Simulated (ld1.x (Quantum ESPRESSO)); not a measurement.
# LDA (PZ) TM dataset for einsteinium, scalar-relativistic all-electron reference.

- Element: einsteinium (Es)
- Generator: ld1.x (Quantum ESPRESSO) 7.5
- Type: norm-conserving Troullier–Martins (Kleinman–Bylander form)
- Functional: LDA (PZ)
- Relativity: scalar-relativistic
- Frozen core: [Xe] 4f14 5d10 6s2
- Valence charge: 19
- Reference configuration: 5f11 6p6 6d0 7s2 7p0
- Partial waves: 6p (bound): rc 2.75 bohr; 6d (bound, empty): rc 4.20 bohr; 5f (bound): rc 1.40 bohr; 7s (bound): rc 3.10 bohr
- Local potential: the s channel
- Core correction: none

All-electron outer shells of the reference configuration (LDA (PZ), scalar-relativistic, ld1.x):

```json
{"shell": "5d", "level (eV)": "-131.49", "outermost node (bohr)": "0.38", "outermost maximum (bohr)": "0.69"}
{"shell": "6s", "level (eV)": "-58.44", "outermost node (bohr)": "0.67", "outermost maximum (bohr)": "1.15"}
{"shell": "6p", "level (eV)": "-24.74", "outermost node (bohr)": "0.77", "outermost maximum (bohr)": "1.43"}
{"shell": "5f", "level (eV)": "-4.69", "outermost node (bohr)": "0.38", "outermost maximum (bohr)": "0.84"}
{"shell": "7s", "level (eV)": "-4.22", "outermost node (bohr)": "1.53", "outermost maximum (bohr)": "3.21"}
{"shell": "7p", "level (eV)": "-0.91", "outermost node (bohr)": "2.02", "outermost maximum (bohr)": "4.98"}
{"shell": "6d", "level (eV)": "-0.81", "outermost node (bohr)": "0.93", "outermost maximum (bohr)": "2.41"}
```

Problem. Estimate the cutoffs (Ry, on a coarse ladder) from which the occupation-weighted sum of valence levels, in a spherical-Bessel basis at the reference potential, stays within 10 and 1 mRy of its value at 400 Ry.

Solution. 160 Ry and 230 Ry.

Problem. What does a ghost test show?

Solution. No extra level below or beside the all-electron valence levels (p, d, f, s tested).

Problem. Which valence shell sets the plane-wave cutoff?

Solution. 5f: its level needs 160 Ry to come within 1 mRy, against 15 Ry for 6p.

Its largest configuration-test error is -1497 meV (5f9 6p6 6d0 7s0 7p0), which is poor. 3 of 9 tests not solved or not reliable. Not counted: 5f11 6p6 6d0 7s2 7p0 (spin-polarised) (solver errors, printed error +1.1 eV).

The run behind this needed 3.9 s of wall time on one thread (processor not recorded).
